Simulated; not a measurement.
Born–Oppenheimer molecular dynamics of CH$_{5}$NSi$_{2}$ (9 atoms, charge 0, multiplicity 1). It starts from a relaxed structure.

Method: RKS PBE-D4/6-31G.

```
ensemble                      : NVE (velocity Verlet)
time step                     : 0.5 fs
steps asked                   : 150
starting velocities drawn for : 500 K
seed                          : 698121
```

First frame:

```xyz
9
Properties=species:S:1:pos:R:3
N 1.690 1.049 -1.717
C 0.828 1.025 -0.865
Si -0.088 1.246 0.743
Si -0.659 -1.077 1.017
H 1.885 0.707 -2.652
H -1.343 1.874 0.104
H -1.560 -1.677 -0.050
H 0.611 -1.906 1.069
H -1.363 -1.240 2.351
```

Question: How far do the bonds stretch over the last three quarters of this one trajectory? (Pairs bonded in most of those frames.)

Answer: 
| bond | mean (Å) | spread (Å) | shortest | longest |
| --- | --- | --- | --- | --- |
| N1–C2 | 1.205 | 0.021 | 1.17 | 1.24 |
| N1–H5 | 1.010 | 0.017 | 0.98 | 1.04 |
| C2–Si3 | 1.895 | 0.024 | 1.85 | 1.93 |
| Si3–Si4 | 2.449 | 0.041 | 2.39 | 2.50 |
| Si3–H6 | 1.560 | 0.038 | 1.50 | 1.62 |
| Si4–H7 | 1.528 | 0.030 | 1.48 | 1.57 |
| Si4–H8 | 1.525 | 0.018 | 1.49 | 1.55 |
| Si4–H9 | 1.524 | 0.024 | 1.48 | 1.56 |

Mean temperature of the second half: 252 K. The conserved energy stayed within 0.14 meV per atom of its start (net change 0.051 meV per atom), so the integration is sound. Over the second half the temperature averaged 0.50 of the 500 K drawn at the start: a run that starts near a minimum puts about half its kinetic energy into the potential. A run of 0.075 ps of so small a system gives no equilibrium averages. Limits of this set-up: no polarisation functions.

The run took 5 min on 1 thread of Arm Neoverse V2, on a shared host, peak memory 0.1 GiB.
